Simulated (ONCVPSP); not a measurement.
PW91 ONCV dataset for Ge, scalar-relativistic all-electron reference.

ONCVPSP 4.0.1 was run on this input:

```
# ATOM AND REFERENCE CONFIGURATION
# atsym  z   nc   nv     iexc    psfile
  Ge 32.00    5    3  -109134      upf
#
#   n    l    f
    1    0    2.00
    2    0    2.00
    2    1    6.00
    3    0    2.00
    3    1    6.00
    3    2   10.00
    4    0    2.00
    4    1    2.00
#
# PSEUDOPOTENTIAL AND OPTIMIZATION
# lmax
    2
#
#   l,   rc,      ep,       ncon, nbas, qcut
    0    1.50    0.00    5    9    4.10
    1    1.55    0.00    5    9    5.80
    2    0.70    0.00    4    8   25.90
#
# LOCAL POTENTIAL
# lloc, lpopt,  rc(5),   dvloc0
    4    5    0.45    0.00
#
# VANDERBILT-KLEINMAN-BYLANDER PROJECTORs
# l, nproj, debl
    0    2    3.50
    1    2    2.90
    2    2    0.40
#
# MODEL CORE CHARGE
# icmod, fcfact, rcfact
    3    4.00    1.30
#
# LOG DERIVATIVE ANALYSIS
# epsh1, epsh2, depsh
   -3.00    5.00    0.02
#
# OUTPUT GRID
# rlmax, drl
    6.00    0.01
#
# TEST CONFIGURATIONS
# ncnf
    4
# nvcnf
#   n    l    f
    3
    3    2   10.00
    4    0    2.00
    4    1    1.00
#
    3
    3    2   10.00
    4    0    2.00
    4    1    0.00
#
    3
    3    2   10.00
    4    0    1.00
    4    1    0.00
#
    3
    3    2    9.00
    4    0    2.00
    4    1    2.00
#
```

Command:

```bash
oncvpsp.x < Ge.dat > Ge.out
```

The program printed (shortened: citation, most of the input echo, consistency checks and plot data are left out):

```
ONCVPSP  (Optimized Norm-Conservinng Vanderbilt PSeudopotential)
scalar-relativistic version 4.0.1

#   n    l    f        energy (Ha)
    1    0    2.00    -4.0289180E+02
    2    0    2.00    -5.0422857E+01
    2    1    6.00    -4.4069869E+01
    3    0    2.00    -6.1915364E+00
    3    1    6.00    -4.2507719E+00
    3    2   10.00    -1.0801486E+00
    4    0    2.00    -4.3380569E-01
    4    1    2.00    -1.4480989E-01

Reference configufation results
  iterations    28
  all-electron total energy (Ha)   -2.09930646D+03

Begin loop to  construct optimized pseudo wave functions
and semi-local pseudopoentials for all angular momenta

   Wellstate for l =  0  n =  6
     eigenvalue =   3.0662
     asymptotic potential =   3.5662
     half-point radius =  3.1429

Calculating optimized projector #   1

 for l=   0

    Fraction of norm inside rc  0.222674
    Optimizing pswf for qcut=   4.10 a_B^-1,  ecut=   8.40 Ha
    Residual kinetic energy error=  1.80D-03 Ha

    Energy error per electron        Cutoff
         Ha          eV             Ha
         0.01000     0.27211        5.62
         0.00100     0.02721       24.73
         0.00010     0.00272       92.41
         0.00001     0.00027      106.50

Calculating optimized projector #   2

 for l=   0

    Fraction of norm inside rc  0.097206
    Optimizing pswf for qcut=   4.10 a_B^-1,  ecut=   8.40 Ha
    Residual kinetic energy error=  4.24D-02 Ha

    Energy error per electron        Cutoff
         Ha          eV             Ha
         0.01000     0.27211       39.00
         0.00100     0.02721      119.41
         0.00010     0.00272      136.43
         0.00001     0.00027      149.25

   Wellstate for l =  1  n =  6
     eigenvalue =   2.7552
     asymptotic potential =   3.2552
     half-point radius =  3.5336

Calculating optimized projector #   1

 for l=   1

    Fraction of norm inside rc  0.103938
    Optimizing pswf for qcut=   5.81 a_B^-1,  ecut=  16.88 Ha
    Residual kinetic energy error=  1.44D-03 Ha

    Energy error per electron        Cutoff
         Ha          eV             Ha
         0.01000     0.27211        1.96
         0.00100     0.02721       22.51
         0.00010     0.00272       98.41
         0.00001     0.00027      112.55

Calculating optimized projector #   2

 for l=   1

    Fraction of norm inside rc  0.109638
    Optimizing pswf for qcut=   5.81 a_B^-1,  ecut=  16.88 Ha
    Residual kinetic energy error=  2.90D-02 Ha

    Energy error per electron        Cutoff
         Ha          eV             Ha
         0.01000     0.27211       22.49
         0.00100     0.02721      113.56
         0.00010     0.00272      138.19
         0.00001     0.00027      151.04

WARNING wellstate: negative energy specified for n= 4 l=  2
WARNING scattering state with energy  0.25000000
WARNING will be used for the first projector

   Wellstate for l =  2  n =  4
     eigenvalue =   0.2500
     asymptotic potential =   0.7500
     half-point radius =  6.5315

Calculating optimized projector #   1

 for l=   2

    Fraction of norm inside rc  0.557108
    Optimizing pswf for qcut=  25.93 a_B^-1,  ecut= 336.14 Ha
    Residual kinetic energy error=  2.92D-08 Ha

    Energy error per electron        Cutoff
         Ha          eV             Ha
         0.01000     0.27211      183.83
         0.00100     0.02721      224.64
         0.00010     0.00272      257.69
         0.00001     0.00027      284.32

Calculating optimized projector #   2

 for l=   2

    Fraction of norm inside rc  0.015015
    Optimizing pswf for qcut=  25.93 a_B^-1,  ecut= 336.14 Ha
    Residual kinetic energy error=  1.04D-09 Ha

    Energy error per electron        Cutoff
         Ha          eV             Ha
         0.01000     0.27211      111.48
         0.00100     0.02721      164.55
         0.00010     0.00272      209.21
         0.00001     0.00027      245.65

Construct Vanderbilt / Kleinmman-Bylander projectors

B matrix Hermiticity error, ll=   0
   1   2   -2.2494E-04

  Orthonormal projector coefficients  3.4057E+01  4.3750E+00

B matrix Hermiticity error, ll=   1
   1   2   -1.2197E-04

  Orthonormal projector coefficients -1.5145E+02  5.8937E+00

B matrix Hermiticity error, ll=   2
   1   2    1.0982E-04

  Orthonormal projector coefficients -1.7747E+01 -4.3311E+00

Model core correction analysis
  based on d2Exc/dn_idn_j

d2excae - all-electron derivatives

   -3.296673D-02   -5.933541D-03   -2.680238D-03
   -5.933058D-03   -3.127735D-02   -2.408068D-02
   -2.680113D-03   -2.407942D-02   -2.593636D-02

d2excps - pseudofunction derivatives with no core correction

   -5.392669D-02   -6.425275D-03   -2.785165D-03
   -6.424704D-03   -3.228685D-02   -2.448596D-02
   -2.785051D-03   -2.448498D-02   -2.609311D-02

rms 2nd derivative error    7.001569E-03

rmatch, rhocmatch    0.7372   19.0707

Teter function model core charge with specified parameters

d2excps - pseudofunction derivatives with core correction

   -4.112297D-02   -6.103394D-03   -2.642429D-03
   -6.102858D-03   -3.207156D-02   -2.440443D-02
   -2.642306D-03   -2.440340D-02   -2.606155D-02

rms 2nd derivative error    2.737416E-03

Pseudoatom total energy  -94.339817

Diagnostic tests using Vanderbilt-Kleinman-Bylander pseudopotentials
  1 or more projectors used as specified by nproj input data

   l    rcore       rmatch      e in        delta e   norm test  slope test

   0   1.5022667   1.5478788  -0.4338057  -0.0000008   1.0000315   1.0000175
   0   1.5022667   1.5478788   3.0661943   0.0000048   1.0004142   1.0004142

   1   1.5571661   1.6044450  -0.1448099   0.0000032   1.0000402   1.0000327
run_diag: lschvkbbe ERROR   2   2   1  60  2.75519012E+00  2.42967111E+00
   1   1.5571661   1.6044450   2.7551901  -0.3255190   0.0234677   0.0334359

   2   0.7027543   0.7240914  -1.0801486  -0.0000602   1.0002417   1.0001816
   2   0.7027543   0.7240914   0.2500000  -0.0001595   1.0005024   1.0005024

 Testing for bound ghosts
   n   l    E NL Schr. Eq   E Basis Diag.   E Cutoff

       0                      -15.966381    153.43  WARNING - GHOST(-)
   1   0       -0.433807       -0.415975    153.43

       1                     -134.550235    161.73  WARNING - GHOST(-)
       1                       -2.691573    161.73  WARNING - GHOST(-)
   2   1       -0.144807       -0.089622    161.73

   3   2       -1.080209       -1.041830    696.51

 Testing for highly-localized positive-energy ghosts
       l    <radius>/rc     E Basis Diag.   E Cutoff

       0        0.591302        5.318038    153.43  WARNING - GHOST(+)

Test configuration 0

   n   l     f        eae           eps        diff
   1   0  2.0000 -402.89180195
   2   0  2.0000  -50.42285686
   2   1  6.0000  -44.06986922
   3   0  2.0000   -6.19153639
   3   1  6.0000   -4.25077191
   3   2 10.0000   -1.08014858   -1.08020874   -6.02D-05
   4   0  2.0000   -0.43380569   -0.43380653   -8.42D-07
   4   1  2.0000   -0.14480989   -0.14480667    3.21D-06

    Total energies and differences
      AE_ref= -2.09930646D+03  AE_tst= -2.09930646D+03  dif=  0.00D+00
      PS_ref= -9.43398171D+01  PS_tst= -9.43398171D+01  dif=  9.95D-14
      PSP excitation error= -9.95D-14

Test configuration 1

   n   l     f        eae           eps        diff
   1   0  2.0000 -403.22768619
   2   0  2.0000  -50.75596404
   2   1  6.0000  -44.40333494
   3   0  2.0000   -6.52419906
   3   1  6.0000   -4.58345608
   3   2 10.0000   -1.41210543   -1.41093545    1.17D-03
   4   0  2.0000   -0.73340623   -0.73344925   -4.30D-05
   4   1  1.0000   -0.41577226   -0.41578669   -1.44D-05

    Total energies and differences
      AE_ref= -2.09930646D+03  AE_tst= -2.09903075D+03  dif=  2.76D-01
      PS_ref= -9.43398171D+01  PS_tst= -9.40640739D+01  dif=  2.76D-01
      PSP excitation error= -4.15D-05

Test configuration 2

   n   l     f        eae           eps        diff
   1   0  2.0000 -403.63752116
   2   0  2.0000  -51.15944622
   2   1  6.0000  -44.80759113
   3   0  2.0000   -6.92654306
   3   1  6.0000   -4.98575505
   3   2 10.0000   -1.81254610   -1.80839057    4.16D-03
   4   0  2.0000   -1.07916884   -1.07917002   -1.18D-06

    Total energies and differences
      AE_ref= -2.09930646D+03  AE_tst= -2.09846025D+03  dif=  8.46D-01
      PS_ref= -9.43398171D+01  PS_tst= -9.34934899D+01  dif=  8.46D-01
      PSP excitation error= -1.17D-04

Test configuration 3

   n   l     f        eae           eps        diff
   1   0  2.0000 -404.16714418
   2   0  2.0000  -51.67628168
   2   1  6.0000  -45.32552641
   3   0  2.0000   -7.44351722
   3   1  6.0000   -5.50223770
   3   2 10.0000   -2.32376478   -2.31399886    9.77D-03
   4   0  1.0000   -1.48996325   -1.48907691    8.86D-04

    Total energies and differences
      AE_ref= -2.09930646D+03  AE_tst= -2.09717764D+03  dif=  2.13D+00
      PS_ref= -9.43398171D+01  PS_tst= -9.22110399D+01  dif=  2.13D+00
      PSP excitation error=  3.43D-05

Test configuration 4

   n   l     f        eae           eps        diff
   1   0  2.0000 -403.67813023
   2   0  2.0000  -51.24974069
   2   1  6.0000  -44.89329965
   3   0  2.0000   -6.93688258
   3   1  6.0000   -4.98752035
   3   2  9.0000   -1.79392043   -1.83036105   -3.64D-02
   4   0  2.0000   -0.83875442   -0.83690978    1.84D-03
   4   1  2.0000   -0.48676798   -0.48444131    2.33D-03

    Total energies and differences
      AE_ref= -2.09930646D+03  AE_tst= -2.09788131D+03  dif=  1.43D+00
      PS_ref= -9.43398171D+01  PS_tst= -9.28976936D+01  dif=  1.44D+00
      PSP excitation error= -1.70D-02
```

Note: ghosts flagged at negative energy: s at -434.5 eV, p at -3661.3 eV, p at -73.2 eV; GHOST(+) flagged for s at 144.7 eV. A true bound ghost makes a file unfit for plane-wave use.

The run took about 5.8 s on one core of a shared server CPU.
